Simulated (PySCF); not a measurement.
## A survey of ¹⁷O NMR shifts

Calculated, not measured (PySCF): geometry from GFN2-xTB, shieldings: GIAO PBE0/pcSseg-1. No solvent, a single conformation, relativity neglected, fast rotation and ring inversion assumed for equivalent nuclei.

Shieldings were converted by a linear fit to measured shifts: ¹⁷O: δ = 266.70 − 0.911σ (rms 10.7 ppm, 155 shifts, 12.2 ppm with the 3 outliers that the fit left out vs liquid water, solution or neat liquid). A few per cent of atoms miss by over 2 rms, more outside the fitted compound classes.

Q: Give the ¹⁷O shifts of `CC#C[P@](=O)(O)C(F)(F)F`, `O=C(Cl)C1=CCCC1`, `C#CC[P@@](=O)(O)C(F)(F)F`, `c1ccc(-c2ccoc2)cc1`.

A: 
| compound | environment | δ (ppm) |
| --- | --- | --- |
| [CH3:1][C:2]#[C:3][P@:4](=[O:5])([OH:6])[C:7]([F:8])([F:9])[F:10] | O5: P=O oxygen | 94.2 |
| [CH3:1][C:2]#[C:3][P@:4](=[O:5])([OH:6])[C:7]([F:8])([F:9])[F:10] | O6: oxygen bonded to P, H | 58.3 |
| O=C(Cl)C1=CCCC1 | carbonyl oxygen | 483.9 |
| [CH:1]#[C:2][CH2:3][P@@:4](=[O:5])([OH:6])[C:7]([F:8])([F:9])[F:10] | O5: P=O oxygen | 89.5 |
| [CH:1]#[C:2][CH2:3][P@@:4](=[O:5])([OH:6])[C:7]([F:8])([F:9])[F:10] | O6: oxygen bonded to P, H | 57.2 |
| c1ccc(-c2ccoc2)cc1 | aromatic ring oxygen | 234.3 |

Q: Match the shifts 499.3, 419.4, 348.1, 89.2, 59.2, -7.4 ppm to `Cc1ccc(F)cc1C(=O)Cl`, `CO[Si@@H](N)[SiH2][SiH2]C#N`, `CC[C@H]1C[P@H](=O)C1`, `C=C(C)COC(F)F`, `C[C@@H]1C[C@@H]1C(=O)F`, `C[SiH2]NC(=O)[SiH2]N`.

A: 499.3: Cc1ccc(F)cc1C(=O)Cl (carbonyl oxygen); 419.4: C[SiH2]NC(=O)[SiH2]N (amide-type carbonyl oxygen); 348.1: C[C@@H]1C[C@@H]1C(=O)F (carbonyl oxygen); 89.2: CC[C@H]1C[P@H](=O)C1 (P=O oxygen); 59.2: C=C(C)COC(F)F (ether oxygen); -7.4: CO[Si@@H](N)[SiH2][SiH2]C#N (oxygen bonded to C, Si).

In solution the two oxygens of a carboxylic acid give one averaged line by proton exchange, and hydrogen bonding shields acid and N–H amide carbonyl oxygens by tens of ppm; neither is in these numbers.

Cost: 10 timed runs behind this (PBE0/pcSseg-1 NMR shielding; inputs of 14 to 19 atoms) took 16 s to 2 min of wall time each (median 43 s), on one thread of various Arm Neoverse and Intel Xeon processors (where recorded). Some hosts were shared with other jobs.
